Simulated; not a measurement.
Reactions of CH$_{3}$Cl$_{2}$FOSi, SMILES `CO[Si](F)(Cl)Cl`.

Program: an electronic-structure code. Geometries: PBE0-D4/def2-TZVP. ΔE: electronic, gas phase. CCSD(T)/CBS is the MP2 limit (def2-TZVPP, def2-QZVPP) plus CCSD(T) − MP2 in def2-TZVPP, frozen cores. This one scheme is used for every species. Functionals use def2-TZVPP. Elements past krypton have def2 core potentials. For Br, I, Sn outer-core shells are correlated without core-valence functions, which leaves a few kJ/mol of doubt a bond. Scalar relativity is left out up to krypton. One conformer a species, not always the lowest.

| reaction | PBE-D4 (kcal/mol) | HF/CBS(def2) (kcal/mol) | CCSD(T)/CBS(def2) (kcal/mol) |
| --- | --- | --- | --- |
| `CO[Si](F)(Cl)Cl` + `IB1C[SiH2]1` → `F[Si](Cl)(Cl)I` + `COB1C[SiH2]1` | -7.3 | -3.7 | -3.7 |
| `CO[Si](F)(Cl)Cl` + `S[SiH2]Cl` → `F[Si](Cl)(Cl)S[SiH2]Cl` + CH₃OH | 9.0 | 20.0 | 12.6 |
| `CO[Si](F)(Cl)Cl` + `C=CBr` → `CO[SiH](Cl)Cl` + `F/C=C/Br` | 49.6 | 56.0 | 55.6 |
| `CO[Si](F)(Cl)Cl` + `C[SiH](O)O` → `O[SiH](O)[Si](F)(Cl)Cl` + `COC` | 46.0 | 55.5 | 53.8 |
| `CO[Si](F)(Cl)Cl` + `O[SiH2]S` → `O[SiH2]S[Si](F)(Cl)Cl` + CH₃OH | 7.9 | 18.6 | 11.6 |
| `CO[Si](F)(Cl)Cl` + `[F][SnH]([F])[SiH3]` → `[CH3][Sn]([F])([F])[SiH3]` + `O[Si](F)(Cl)Cl` | -22.1 | -18.1 | -23.9 |
| `CO[Si](F)(Cl)Cl` + HI → `F[Si](Cl)(Cl)I` + CH₃OH | 6.8 | 15.1 | 9.6 |
| `CO[Si](F)(Cl)Cl` + `C[Si](C)(F)S` → `CO[Si](S)(Cl)Cl` + `C[Si](C)(F)F` | -3.2 | -1.3 | -2.7 |
| `CO[Si](F)(Cl)Cl` + `O[SiH](O)S` → `CO[SiH](O)S` + `O[Si](F)(Cl)Cl` | 0.5 | 0.6 | 0.5 |

Largest T1 diagnostic: 0.014, for `[F][SnH]([F])[SiH3]`.

Wall-clock times of runs on species here (2 to 12 atoms): PBE-D4/def2-TZVPP single point (24 runs), 0.4 to 18 s each on 2 to 4 threads, plus one NVIDIA H100 GPU for 4 of the runs; PBE0-D4/def2-TZVP vibrational analysis (17 runs), 3.6 s to 3 min each on 2 to 4 threads. They ran on various AMD EPYC, Arm Neoverse and Intel Xeon processors (where recorded). Some hosts and some GPUs were shared with other jobs. The program was a development build.
